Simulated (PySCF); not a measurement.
# Field gradients at the hydrogen positions

C6H13FOSi.
Z-matrix (Å and degrees, GFN2-xTB geometry), rows numbered from 1:
```
C 
Si  1  1.8996
C   2  1.9000  1  111.23
C   2  1.9121  1  114.94  3  -130.80
C   4  1.5294  2  101.68  1   -97.71
C   5  1.5230  4  113.40  2  -155.88
F   6  1.3749  5  110.91  4    60.50
C   5  1.5356  4  106.60  2   -32.46
O   8  1.4027  5  109.37  4    40.05
H   1  1.0849  2  110.14  3   -61.75
H   1  1.0843  2  110.77  3    57.05
H   1  1.0856  2  112.53  3   178.12
H   3  1.0845  2  111.13  1   -60.10
H   3  1.0851  2  110.28  1    59.02
H   3  1.0857  2  112.17  1   179.01
H   4  1.0896  2  110.84  1   146.14
H   4  1.0867  2  116.16  1    22.86
H   5  1.0944  4  109.06  2    84.17
H   6  1.0955  5  111.57  4   178.95
H   6  1.0949  5  111.23  4   -57.80
H   8  1.0936  5  111.71  4   159.69
H   8  1.0955  5  109.63  4   -79.54
```

Level: PBE0/pcSseg-1 (PySCF, non-relativistic); Q(2H) = 0.00286 b; rigid geometry, the same for H and D, with no vibrational averaging.

Problem. Rank these positions by the coupling χzz of a deuteron there, largest first.
A. H20 (methylene hydrogen)
B. H14 (methyl hydrogen)
C. H21 (methylene hydrogen)
D. H16 (methylene hydrogen)

Solution. B (220 kHz), D (211 kHz), C (199 kHz), A (194 kHz).

Problem. What are Vzz, η and χzz (234.96 MHz × Q × Vzz) at all hydrogens?

Solution. 
```json
{"atom": "H10", "bonded to": "C1", "bond length (Å)": "1.085", "Vzz (au)": "0.3279", "η": "0.02", "χzz (kHz)": "220"}
{"atom": "H11", "bonded to": "C1", "bond length (Å)": "1.084", "Vzz (au)": "0.3294", "η": "0.01", "χzz (kHz)": "221"}
{"atom": "H12", "bonded to": "C1", "bond length (Å)": "1.086", "Vzz (au)": "0.3272", "η": "0.02", "χzz (kHz)": "220"}
{"atom": "H13", "bonded to": "C3", "bond length (Å)": "1.084", "Vzz (au)": "0.3293", "η": "0.01", "χzz (kHz)": "221"}
{"atom": "H14", "bonded to": "C3", "bond length (Å)": "1.085", "Vzz (au)": "0.3275", "η": "0.01", "χzz (kHz)": "220"}
{"atom": "H15", "bonded to": "C3", "bond length (Å)": "1.086", "Vzz (au)": "0.3261", "η": "0.02", "χzz (kHz)": "219"}
{"atom": "H16", "bonded to": "C4", "bond length (Å)": "1.090", "Vzz (au)": "0.3133", "η": "0.03", "χzz (kHz)": "211"}
{"atom": "H17", "bonded to": "C4", "bond length (Å)": "1.087", "Vzz (au)": "0.3245", "η": "0.04", "χzz (kHz)": "218"}
{"atom": "H18", "bonded to": "C5", "bond length (Å)": "1.094", "Vzz (au)": "0.2970", "η": "0.02", "χzz (kHz)": "200"}
{"atom": "H19", "bonded to": "C6", "bond length (Å)": "1.095", "Vzz (au)": "0.2886", "η": "0.07", "χzz (kHz)": "194"}
{"atom": "H20", "bonded to": "C6", "bond length (Å)": "1.095", "Vzz (au)": "0.2893", "η": "0.08", "χzz (kHz)": "194"}
{"atom": "H21", "bonded to": "C8", "bond length (Å)": "1.094", "Vzz (au)": "0.2965", "η": "0.06", "χzz (kHz)": "199"}
{"atom": "H22", "bonded to": "C8", "bond length (Å)": "1.095", "Vzz (au)": "0.2874", "η": "0.06", "χzz (kHz)": "193"}
```

Problem. How does χzz go with the bond length over the 13 C–H bonds?

Solution. A straight-line fit has a slope of -25.1 kHz for each 0.01 Å, with a correlation coefficient of -0.99, over lengths from 1.084 to 1.095 Å. The longer bonds have the smaller couplings here.

Problem. Give the 2H NMR doublet splittings at H20 for a magnetic field along the z, y and x axes of the gradient: 3χ/2, 3χ(1 + η)/4, 3χ(1 − η)/4.

Solution. With |χ| = 194.4 kHz and η = 0.076: 292, 157 and 135 kHz, to first order and without motion.

Geometry: GFN2-xTB, one conformer, isolated molecule. GFN2-xTB bond lengths can be off by several hundredths of an ångström, more for odd bonds, and the gradients follow them. With so small a basis the couplings can be 20 % off.

Time and hardware: the PBE0/pcSseg-1 NMR shielding run behind this (22 atoms in its input) took 1.9 min of wall time on one thread of Arm Neoverse N1, with a peak memory of 1.1 GiB. The host was shared, so the time is rough.
